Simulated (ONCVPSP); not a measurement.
# How hard is this actinium ONCV potential?

ONCVPSP 4.0.1 input, shortened (lines: element, Z, core and valence counts, functional; n l f; lmax; l rc ep ncon nbas qcut; lloc lpopt rc5 dvloc0; l nproj debl; icmod fcfact rcfact), PBE, scalar-relativistic:

```
  Ac 89.00   13    4        4      upf
    1    0    2.00
    2    0    2.00
    2    1    6.00
    3    0    2.00
    3    1    6.00
    3    2   10.00
    4    0    2.00
    4    1    6.00
    4    2   10.00
    4    3   14.00
    5    0    2.00
    5    1    6.00
    5    2   10.00
    6    0    2.00
    6    1    6.00
    6    2    1.00
    7    0    1.50
    3
    0    3.05    0.00    4    8    4.80
    1    2.10    0.00    5    8    3.60
    2    2.10    0.00    4    8    4.20
    3    3.00    0.22    4    9    3.30
    2    5    2.10    0.00
    0    2    2.60
    1    2    3.20
    2    0    3.50
    3    1    2.40
    1    0.65    0.00
```

In the f channel the program set the typed energies aside and used -0.097 Ha.

Problem. For each optimised wave give the share of its norm inside rc, the residual kinetic energy above qcut (Ha) and the cutoffs (Ha) for errors of 10, 1, 0.1 and 0.01 mHa per electron.

Solution.

| wave | norm inside rc | residual KE | 10 mHa | 1 mHa | 0.1 mHa | 0.01 mHa |
| --- | --- | --- | --- | --- | --- | --- |
| 6s | 0.990 | 2.2e-08 | 2.6 | 6.1 | 7.7 | 8.9 |
| 7s | 0.195 | 1.7e-07 | 2.0 | 6.3 | 8.2 | 9.5 |
| 6p | 0.619 | 1.8e-02 | 7.9 | 34.5 | 42.7 | 47.9 |
| p projector 2 | 0.114 | 6.5e-02 | 9.8 | 28.9 | 40.9 | 54.3 |
| 6d | 0.155 | 1.8e-04 | 2.7 | 3.8 | 28.6 | 53.3 |
| f projector 1 | 0.842 | 1.1e-01 | 29.3 | 38.8 | 49.8 | 77.2 |

The occupied waves need 34 Ha and 43 Ha for 1 and 0.1 mHa.

Timing: the ONCVPSP run behind this took 8.2 s (wall time) on one thread (processor not recorded).
